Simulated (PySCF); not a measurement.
The group X on acetyl-X is varied. Isolated molecules, 0 K electronic values unless said otherwise. One relaxed conformer stands for each flexible species; it need not be the lowest. Strings in code marks are SMILES.

The S1 excitation (TDA) from two functionals at the same geometries (B3LYP-D3(BJ)/def2-TZVP), both in PySCF: PBE-D3(BJ)/def2-TZVP and TPSSh-D3(BJ)/def2-TZVP. Excitations are Tamm–Dancoff values on a coarser integration grid. The basis has no diffuse functions, so Rydberg states are missing or too high.

```tsv
species	PBE-D3(BJ)/def2-TZVP (eV)
X = cyano	3.75
X = ethynyl (`C#CC(C)=O`)	3.65
X = isocyano (`CC(=O)[N+]#[C-]`)	4.20
X = thioformyl (`CC(=O)C=S` (O–C–C–S torsion 180°))	1.48
```

Question: What does TPSSh-D3(BJ)/def2-TZVP give for each?

Answer: 
- X = cyano: 4.01
- X = ethynyl (`C#CC(C)=O`): 3.94
- X = isocyano (`CC(=O)[N+]#[C-]`): 4.56
- X = thioformyl (`CC(=O)C=S` (O–C–C–S torsion 180°)): 1.74
Over these rows, drawn at random from the members with no instability flagged (it was tested for open shells, ions and some series alone), PBE minus TPSSh-D3(BJ): mean -0.29 eV, from -0.36 eV to -0.26 eV.
